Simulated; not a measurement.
Reaction (redistribution): `BN([SiH3])CC=C` + `B[SiH2]CCl` → `[SiH3][SiH2]CCl` + `BN(B)CC=C`

Isolated molecules relaxed with PBE0-D4/def2-TZVP; ΔE leaves out vibrations. CCSD(T)/CBS adds triple-zeta CCSD(T) − MP2 to the extrapolated MP2 energy (def2 sets, frozen cores). Functionals use def2-TZVPP. B3LYP here is the variant with VWN-RPA as its local correlation; programs differ in this. One conformer a species, not always the lowest. Close contacts that the SMILES don't draw, and that count in the energies: Cl···B 2.22 Å in `B[SiH2]CCl`.

`BN([SiH3])CC=C`:

Z-matrix (Å, degrees):
```
Si
N 1 1.757
H 1 1.485 2 111.9
H 1 1.487 2 108.1 3 119.2
H 1 1.480 2 108.3 3 -121.0
C 2 1.466 1 116.8 3 -78.2
B 2 1.396 1 121.6 3 99.9
C 6 1.495 2 112.1 1 62.0
H 6 1.094 2 107.6 1 -176.8
H 6 1.096 2 109.9 1 -59.8
H 7 1.200 2 119.3 1 -178.5
H 7 1.197 2 119.3 1 1.4
C 8 1.325 6 124.2 2 -120.7
H 8 1.088 6 115.7 2 58.4
H 13 1.086 8 121.3 6 -0.1
H 13 1.084 8 121.7 6 -179.8
```

`B[SiH2]CCl`:

Z-matrix (Å, degrees):
```
B
Cl 1 2.224
Si 1 2.017 2 82.2
H 1 1.198 2 100.3 3 -117.0
H 1 1.196 2 103.0 3 121.3
C 2 1.821 1 86.8 3 14.0
H 3 1.491 1 121.0 2 -127.5
H 3 1.490 1 117.9 2 97.4
H 6 1.088 2 107.2 1 -138.3
H 6 1.089 2 106.1 1 104.2
```

`[SiH3][SiH2]CCl`:

Z-matrix (Å, degrees):
```
Si
Si 1 2.344
H 1 1.487 2 110.4
H 1 1.488 2 110.3 3 120.2
H 1 1.489 2 110.3 3 -120.2
C 2 1.889 1 109.7 3 179.7
H 2 1.486 1 110.2 3 -60.5
H 2 1.486 1 110.2 3 59.9
Cl 6 1.786 2 110.5 1 -180.0
H 6 1.091 2 111.6 1 -60.6
H 6 1.091 2 111.6 1 60.6
```

`BN(B)CC=C`:

```xyz
15

B     1.159    1.199   -0.908
N     0.804    0.351    0.174
B     1.662   -0.694    0.606
C    -0.477    0.547    0.844
C    -1.602   -0.230    0.240
C    -1.524   -1.044   -0.802
H     0.423    2.093   -1.213
H     2.189    1.007   -1.478
H     2.688   -0.875    0.026
H     1.340   -1.361    1.547
H    -0.379    0.266    1.898
H    -0.733    1.612    0.827
H    -2.561   -0.085    0.733
H    -0.591   -1.220   -1.325
H    -2.399   -1.565   -1.168
```

(1) Is it downhill or uphill in electronic energy at CCSD(T)/CBS, and by how much? (Estimate.)

(2) What do these levels give: r2SCAN-D4, B3LYP-D4, ωB97M-V, PBE, PBE0, B3LYP, SCS-MP2/def2-TZVPP, CCSD(T)/def2-TZVPP, MP2/def2-QZVPP, HF/CBS(def2), MP2/CBS(def2), CCSD/CBS(def2)? (An estimate is asked.)

Largest T1 diagnostic among the species: 0.012.

## Answers

(1) Computed: Downhill: ΔE = -86.7 kJ/mol.

(2) The calculation gave: r2SCAN-D4 -86.6, B3LYP-D4 -92.8, ωB97M-V -83.6, PBE -87.0, PBE0 -90.3, B3LYP -98.8, SCS-MP2/def2-TZVPP -87.0, CCSD(T)/def2-TZVPP -87.2, MP2/def2-QZVPP -82.4, HF/CBS(def2) -118.1, MP2/CBS(def2) -82.1, CCSD/CBS(def2) -91.9 kJ/mol.

From PBE to PBE0 (25 % exact exchange), in def2-TZVPP and without D4, ΔE moves by −3.3 kJ/mol. The D4 term adds +6.0 kJ/mol with B3LYP and +2.9 kJ/mol with PBE0; it sums over pairs of atoms, weighted by their polarisabilities, and B3LYP, whose exchange is more repulsive, gets the larger term. In def2-TZVPP, CCSD(T) changes the Hartree–Fock value by +30.9 kJ/mol (the triples alone add +5.3 kJ/mol) and MP2 changes it by +35.4 kJ/mol.

Wall times of runs on species here (10 to 16 atoms): PBE0-D4/def2-TZVPP single point (4 runs), 2 to 4.1 s each; B3LYP-D4/def2-TZVPP single point (4 runs), 3.6 to 7 s each; B97M-V/def2-TZVPP single point (3 runs), 5.5 to 15 s each; MP2/def2-QZVPP single point (4 runs), 18 to 34 s each; PBE0-D4/def2-TZVP relaxation (4 runs), 21 to 49 s each; CCSD(T)/def2-TZVPP single point (4 runs), 93 s to 12 min each. They ran on 2 to 4 threads of AMD EPYC 9R45 or Arm Neoverse V2 (where recorded). Some hosts were shared, so the times are rough. The program was a development build.
